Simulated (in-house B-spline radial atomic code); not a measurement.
Orbital energies and mean radii along the 76-electron series, configuration [Xe] 4f14 5d8. The effective charge is n√(-2ε), a non-relativistic measure. Computed with an all-electron radial atomic-structure program (B-spline basis): Dirac-Hartree-Fock, average of the configuration, finite nuclei.

For ions that NIST doesn't list, the configuration is carried over from the isoelectronic series.

| ion | Z | energy of 5p3/2 (Eh) | mean radius of 5p3/2 (bohr) | energy of 4d5/2 (Eh) | mean radius of 4d5/2 (bohr) | energy of 4f5/2 (Eh) | mean radius of 4f5/2 (bohr) | energy of 5p1/2 (Eh) | mean radius of 5p1/2 (bohr) | effective charge of 5p3/2 |
| --- | --- | --- | --- | --- | --- | --- | --- | --- | --- | --- |
| Pu18+ | 94 | -20.936 | 0.71476 | -43.5 | 0.34851 | -30.026 | 0.33485 | -23.481 | 0.65082 | 32.354 |
| Am19+ | 95 | -22.45 | 0.69899 | -45.987 | 0.34278 | -32.233 | 0.32814 | -25.202 | 0.63542 | 33.504 |
| Cm20+ | 96 | -24.008 | 0.68393 | -48.539 | 0.33722 | -34.505 | 0.32171 | -26.982 | 0.62065 | 34.647 |
| Bk21+ | 97 | -25.612 | 0.66953 | -51.156 | 0.33184 | -36.843 | 0.31555 | -28.82 | 0.60648 | 35.785 |
| Cf22+ | 98 | -27.26 | 0.65574 | -53.84 | 0.32662 | -39.246 | 0.30963 | -30.717 | 0.59286 | 36.919 |
| Es23+ | 99 | -28.954 | 0.64253 | -56.588 | 0.32156 | -41.714 | 0.30394 | -32.675 | 0.57976 | 38.048 |
| Fm24+ | 100 | -30.692 | 0.62986 | -59.401 | 0.31664 | -44.246 | 0.29846 | -34.694 | 0.56715 | 39.174 |
| Md25+ | 101 | -32.475 | 0.61769 | -62.279 | 0.31187 | -46.843 | 0.29319 | -36.774 | 0.555 | 40.295 |
| No26+ | 102 | -34.302 | 0.60599 | -65.222 | 0.30723 | -49.505 | 0.28811 | -38.918 | 0.54326 | 41.414 |
| Lr27+ | 103 | -36.174 | 0.59473 | -68.229 | 0.30272 | -52.231 | 0.2832 | -41.125 | 0.53193 | 42.529 |
| Rf28+ | 104 | -38.091 | 0.58389 | -71.301 | 0.29835 | -55.021 | 0.27847 | -43.396 | 0.52097 | 43.641 |
| Db29+ | 105 | -40.053 | 0.57344 | -74.436 | 0.29409 | -57.874 | 0.2739 | -45.734 | 0.51036 | 44.751 |
| Sg30+ | 106 | -42.059 | 0.56336 | -77.635 | 0.28994 | -60.792 | 0.26949 | -48.139 | 0.50008 | 45.858 |
| Bh31+ | 107 | -44.111 | 0.55363 | -80.899 | 0.28591 | -63.773 | 0.26521 | -50.612 | 0.49012 | 46.963 |
| Hs32+ | 108 | -46.206 | 0.54424 | -84.226 | 0.28199 | -66.818 | 0.26108 | -53.156 | 0.48045 | 48.066 |
| Mt33+ | 109 | -48.347 | 0.53515 | -87.616 | 0.27817 | -69.926 | 0.25707 | -55.77 | 0.47106 | 49.167 |
| Ds34+ | 110 | -50.533 | 0.52636 | -91.071 | 0.27445 | -73.097 | 0.25319 | -58.457 | 0.46193 | 50.266 |
| Rg35+ | 111 | -52.764 | 0.51785 | -94.588 | 0.27082 | -76.332 | 0.24942 | -61.22 | 0.45304 | 51.363 |
| Cn36+ | 112 | -55.039 | 0.50962 | -98.169 | 0.26729 | -79.629 | 0.24577 | -64.058 | 0.44439 | 52.459 |
| Fl38+ | 114 | -59.725 | 0.49389 | -105.52 | 0.26049 | -86.413 | 0.23879 | -69.973 | 0.42773 | 54.647 |
| Mc39+ | 115 | -62.136 | 0.48638 | -109.29 | 0.25721 | -89.899 | 0.23544 | -73.053 | 0.4197 | 55.739 |
| Lv40+ | 116 | -64.592 | 0.47909 | -113.12 | 0.25401 | -93.448 | 0.2322 | -76.219 | 0.41186 | 56.83 |
| Ts41+ | 117 | -67.093 | 0.47201 | -117.02 | 0.25089 | -97.059 | 0.22904 | -79.473 | 0.40419 | 57.919 |
| Og42+ | 118 | -69.639 | 0.46513 | -120.98 | 0.24784 | -100.73 | 0.22596 | -82.817 | 0.39669 | 59.008 |

(1) How does the screening of 5p3/2 change?

Answers

(1) Z less the effective charge goes from 61.65 at Z = 94 to 58.99 at Z = 118; as the effective charge is taken from the energy by the non-relativistic formula, relativistic binding enters this too.

Time and hardware: 24 timed runs behind this took 0.73 to 1.9 s of wall time each (median 1.2 s), on one thread (processor not recorded).
